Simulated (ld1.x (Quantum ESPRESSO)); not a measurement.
Pseudopotential generation for Cs: ultrasoft, LDA (PZ), scalar-relativistic.

caesium, ultrasoft, made with ld1.x (Quantum ESPRESSO) 7.5 (LDA (PZ), scalar-relativistic). Core [Kr] 4d10, reference 5s2 5p6 5d0 6s1 6p0. Waves: 5s (bound): rcut 2.25, rcutus 2.60 bohr; 6s (bound): rcut 2.25, rcutus 2.60 bohr; 5p (bound): rcut 3.30, rcutus 3.60 bohr; 6p (bound, empty): rcut 3.30, rcutus 3.60 bohr; 5d (bound, empty): rcut 3.75, rcutus 4.55 bohr; 5d channel at 0.45 Ry: rcut 3.75, rcutus 4.55 bohr. Local part: all-electron potential smoothed inside 2.25 bohr (lloc = -1). Core correction: none. Augmentation charge: built from norm-conserving waves at rcut, not smoothed further.

All-electron outer shells of the reference configuration (LDA (PZ), scalar-relativistic, ld1.x):

```json
{"shell": "4p", "level (eV)": "-160.48", "outermost node (bohr)": "0.36", "outermost maximum (bohr)": "0.67"}
{"shell": "4d", "level (eV)": "-74.25", "outermost node (bohr)": "0.33", "outermost maximum (bohr)": "0.72"}
{"shell": "5s", "level (eV)": "-26.90", "outermost node (bohr)": "0.82", "outermost maximum (bohr)": "1.54"}
{"shell": "5p", "level (eV)": "-13.61", "outermost node (bohr)": "0.89", "outermost maximum (bohr)": "1.76"}
{"shell": "6s", "level (eV)": "-2.23", "outermost node (bohr)": "2.10", "outermost maximum (bohr)": "4.68"}
{"shell": "6p", "level (eV)": "-0.78", "outermost node (bohr)": "2.61", "outermost maximum (bohr)": "6.55"}
{"shell": "5d", "level (eV)": "-0.48", "outermost node (bohr)": "1.06", "outermost maximum (bohr)": "3.46"}
```

Task: Does this generation succeed?

Result: No. ld1.x (Quantum ESPRESSO) 7.5 stopped with "chargeps: negative rho": the pseudo-density turned negative during the self-consistent test, most likely because a state had been found with a wrong node count and its wave set to zero before. Before that it printed "Warning: n=2, l=1 expected 0 nodes, found 1".

Timing: the calculation behind this lasted 0.62 s of wall time on one thread (processor not recorded).
